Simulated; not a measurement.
RhPh(CO)4 (C10H5O4Rh), 20 atoms. Hardware: 4 threads of Intel Xeon 6975P-C on a shared host.

In the def2 sets Rh takes a core potential; there is no spin–orbit coupling. Correlated methods freeze 14 core orbitals; core or outer-core shells of Rh are correlated, in sets that lack core-valence functions.

(1) How many basis functions does each of these runs have, and roughly what does it cost? HF/STO-3G, charge 0 singlet, energy, from earlier orbitals; PBE0-D4/def2-TZVP, charge -1 doublet at the geometry of the charge 0 singlet, energy; ωB97X-V/def2-TZVP, charge 0 singlet, energy and forces, from earlier orbitals; PBE0-D4/def2-TZVP, charge 0 triplet, energy, from earlier orbitals; r2SCAN-D4/def2-TZVP, charge 0 triplet, energy, from earlier orbitals; r2SCAN0-D4/def2-TZVP, charge 0 triplet, energy, from earlier orbitals; PBE0-D4/def2-SVP, charge 0 singlet, energy, from earlier orbitals; r2SCAN0-D4/def2-TZVP, charge 0 singlet, energy, from earlier orbitals; PBE-D4/def2-SVP, charge 0 singlet, energy, from earlier orbitals; PBE-D4/def2-TZVP, charge 1 doublet at the geometry of the charge 0 singlet, energy, from earlier orbitals; MP2/def2-SVP, charge 0 triplet, energy, from earlier orbitals; PBE-D4/def2-TZVP, charge -1 doublet at the geometry of the charge 0 singlet, energy, from earlier orbitals.

Answers

(1) Other jobs shared the machine, so times can vary by a factor of up to 3. A dash marks memory too small to be measured apart from the calling script's.

```json
{"run": "HF/STO-3G, charge 0 singlet, energy, from earlier orbitals", "functions": "102", "fitting or Cholesky vectors": "1419", "wall time": "3.9 s", "peak host memory (GiB)": "–"}
{"run": "PBE-D4/def2-SVP, charge 0 singlet, energy, from earlier orbitals", "functions": "252", "fitting or Cholesky vectors": "2754", "wall time": "4.2 s", "peak host memory (GiB)": "–"}
{"run": "PBE0-D4/def2-SVP, charge 0 singlet, energy, from earlier orbitals", "functions": "252", "fitting or Cholesky vectors": "2793", "wall time": "8.5 s", "peak host memory (GiB)": "1.5"}
{"run": "MP2/def2-SVP, charge 0 triplet, energy, from earlier orbitals", "functions": "252", "fitting or Cholesky vectors": "2564", "wall time": "19 s", "peak host memory (GiB)": "1.2"}
{"run": "r2SCAN-D4/def2-TZVP, charge 0 triplet, energy, from earlier orbitals", "functions": "504", "fitting or Cholesky vectors": "2978", "wall time": "30 s", "peak host memory (GiB)": "1.7"}
{"run": "r2SCAN0-D4/def2-TZVP, charge 0 singlet, energy, from earlier orbitals", "functions": "504", "fitting or Cholesky vectors": "2999", "wall time": "36 s", "peak host memory (GiB)": "3"}
{"run": "PBE0-D4/def2-TZVP, charge 0 triplet, energy, from earlier orbitals", "functions": "504", "fitting or Cholesky vectors": "3448", "wall time": "45 s", "peak host memory (GiB)": "4.1"}
{"run": "PBE-D4/def2-TZVP, charge -1 doublet at the geometry of the charge 0 singlet, energy, from earlier orbitals", "functions": "504", "fitting or Cholesky vectors": "2978", "wall time": "55 s", "peak host memory (GiB)": "4"}
{"run": "ωB97X-V/def2-TZVP, charge 0 singlet, energy and forces, from earlier orbitals", "functions": "504", "fitting or Cholesky vectors": "2981", "wall time": "55 s", "peak host memory (GiB)": "3.6"}
{"run": "r2SCAN0-D4/def2-TZVP, charge 0 triplet, energy, from earlier orbitals", "functions": "504", "fitting or Cholesky vectors": "3448", "wall time": "56 s", "peak host memory (GiB)": "4.3"}
{"run": "PBE-D4/def2-TZVP, charge 1 doublet at the geometry of the charge 0 singlet, energy, from earlier orbitals", "functions": "504", "fitting or Cholesky vectors": "2978", "wall time": "62 s", "peak host memory (GiB)": "3.9"}
{"run": "PBE0-D4/def2-TZVP, charge -1 doublet at the geometry of the charge 0 singlet, energy", "functions": "504", "fitting or Cholesky vectors": "3446", "wall time": "4.3 min", "peak host memory (GiB)": "5.2"}
```
